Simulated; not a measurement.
Reaction (ligand exchange at a Ga–C bond): `[OH][Ga]([OH])[CH2]F` + NH₃ → `[NH2][Ga]([OH])[OH]` + `CF`

Isolated molecules relaxed with PBE0-D4/def2-TZVP; ΔE leaves out vibrations. CCSD(T)/CBS adds triple-zeta CCSD(T) − MP2 to the extrapolated MP2 energy (def2 sets, frozen cores). This one scheme is used for every species. For Ga outer-core shells are correlated without core-valence functions, which leaves a few kJ/mol of doubt a bond. Scalar relativity is left out up to krypton. Each species was taken in one conformer, which may not be the lowest.

```csv
level,ΔE (kcal/mol)
HF/def2-QZVPP,-17.4
MP2/def2-QZVPP,-14.7
```

(1) What does CCSD(T)/CBS give? (An estimate is asked.)

Largest T1 diagnostic among the species: 0.014.

## Answers

(1) Computed: -13.7 kcal/mol. The listed levels differ from it by -3.7, -1.0 kcal/mol.

From PBE to PBE0 (25 % exact exchange), in def2-TZVPP and without D4, ΔE moves by −1.8 kcal/mol. In def2-TZVPP, CCSD(T) changes the Hartree–Fock value by +3.3 kcal/mol (the triples alone add +0.5 kcal/mol) and MP2 changes it by +2.5 kcal/mol.

CCSD(T)/CBS has its own doubt, a few kJ/mol and more with outer-core shells, so smaller differences from it don't rank the levels.

Wall-clock times of runs on species here (4 to 9 atoms): PBE0-D4/def2-TZVPP single point (4 runs), 0.46 to 2.4 s each; CCSD(T)/def2-TZVPP single point (4 runs), 1.5 s to 2.6 min each. They ran on 2 to 4 threads of AMD EPYC 7R13 or Arm Neoverse V2 (where recorded). Some hosts were shared with other jobs. The program was a development build.
